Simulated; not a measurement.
Several settings on one geometry of cis-HfMe2(amdMe)2 (C₁₀H₂₄HfN₄) (that of the charge 0 singlet, PBE-D4/def2-SVP). The program on 2 threads of AMD EPYC 7R13 on a shared host and a share (18 GiB) of an NVIDIA H100 80GB HBM3; times are rough.

Cartesian coordinates in Å:
```
Hf 0.3481 -0.1616 0.6149
C -0.4874 -1.1338 2.4868
H -1.3555 -1.8060 2.2939
H -0.8198 -0.4006 3.2579
H 0.2946 -1.7666 2.9698
C 2.2373 0.6438 1.5230
H 2.7535 -0.1459 2.1164
H 2.0586 1.5028 2.2096
H 2.9575 0.9969 0.7491
N -1.6527 0.8792 0.5817
C -2.9531 0.7417 1.1874
C -1.1396 2.0789 0.2499
C -1.9034 3.3672 0.4377
N 0.1128 1.9861 -0.2001
C 0.9379 3.1254 -0.5095
H -3.0533 1.2867 2.1570
H -3.1496 -0.3269 1.3982
H -3.7725 1.1037 0.5232
H -2.0610 3.5593 1.5196
H -2.9091 3.2923 -0.0224
H -1.3756 4.2353 0.0044
H 1.8853 2.7779 -0.9674
H 1.2177 3.7293 0.3873
H 0.4606 3.8192 -1.2404
N 0.9822 -2.2096 -0.0583
C 1.3706 -3.4960 0.4618
C 0.7464 -1.9880 -1.3637
C 0.9213 -3.0511 -2.4177
N 0.3312 -0.7392 -1.5887
C -0.0081 -0.2017 -2.8796
H 0.6318 -4.3011 0.2336
H 1.4540 -3.4361 1.5641
H 2.3594 -3.8395 0.0742
H 0.1941 -3.8733 -2.2505
H 1.9323 -3.5017 -2.3486
H 0.7738 -2.6552 -3.4383
H -0.2427 0.8743 -2.7610
H -0.9023 -0.6885 -3.3366
H 0.8244 -0.2779 -3.6183
```

Totals from different functionals, basis sets or treatments of relativity can't be compared as stabilities.

In the def2 sets Hf takes a core potential; there is no spin–orbit coupling. Correlated methods freeze 14 core orbitals; core or outer-core shells of Hf are correlated, in sets that lack core-valence functions.

The spins typed aren't always the lowest for that charge.

Give the basis size and estimate the energy, ⟨S²⟩ and time of these runs.

```csv
run,method,charge,state,further keys
1,RKS SVWN5/def2-SVP,0,singlet,"final_grid: {core_spheres: 20, valence_spheres: 16, degree: 47}; scf: {omitted_lower_state_checks: [starts]}"
2,UKS PBE-QIDH/def2-SVP,1,doublet,–
3,UKS PBEsol-D3(BJ)-ATM/def2-TZVP,-1,doublet,fitting: {mean_field: def2-universal-jkfit}; forces asked
4,RKS PBE0-D3(BJ)/def2-SVPD,0,singlet,fitting: {mean_field: def2-universal-jkfit}; scf: {lower_state_search: off}
```


```tsv
run	functions	energy (Eh)	⟨S²⟩	wall time
1	348	-656.6128	–	3.6 s
2	348	-660.7989	0.88	8.5 s
3	618	-659.4196	0.75	27 s
4	507	-661.5161	–	3.8 s
```

The highest occupied level of an anion often lies above zero with these methods, and sets without diffuse functions describe the outer electron poorly. At UKS PBE-QIDH/def2-SVP the charge 1 doublet is spin-contaminated (final ⟨S²⟩ up to 0.88, 0.75 for a pure state).
